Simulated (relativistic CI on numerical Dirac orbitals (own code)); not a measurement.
## Sensitivity of the levels of Md72+ to α and to the nuclear radius

Computed by Dirac-Coulomb-Breit CI, orbitals from a KLI potential per configuration, derivatives by finite differences, unscaled Slater integrals, QED left out (own radial code, finite nucleus).

CI space (outside the closed core [Ar] 3d10): 4s, 4p, 4d, 4f, 5s, 5p, 5d, 5f. Levels of other configurations are missing.

With x = (α/α₀)² − 1 an excitation energy changes as ω = ω₀ + qx; K = 2q/ω₀ is the relative enhancement. Terms are leading LS components, so labels can repeat. The field-shift factor is F = δν/δ⟨r²⟩ for the transition from the lowest level.

Lowest level 4s ²S1/2.

```csv
Level,ω₀ (cm⁻¹),q (cm⁻¹),K,F (GHz/fm²)
4p ²P°1/2,1443397,443500,0.614,-31900
4p ²P°3/2,5795555,7.033e+06,2.43,-37700
4d ²D3/2,7776437,7.213e+06,1.86,-37700
4d ²D5/2,8626971,8.12e+06,1.88,-37600
4f ²F°5/2,10663692,8.088e+06,1.52,-37300
4f ²F°7/2,10928250,8.344e+06,1.53,-37200
5s ²S1/2,19372864,4.334e+06,0.447,-19600
5p ²P°1/2,20080021,4.52e+06,0.45,-34500
5p ²P°3/2,22157863,7.613e+06,0.687,-37300
5d ²D3/2,23117959,7.695e+06,0.666,-37200
5d ²D5/2,23537537,8.143e+06,0.692,-37200
5f ²F°5/2,24453248,8.125e+06,0.665,-37000
5f ²F°7/2,24599786,8.269e+06,0.672,-37000
```

At this charge energies of transitions that change n are usually good to better than 1 %, and those within a shell (Δn = 0) to a few per cent.
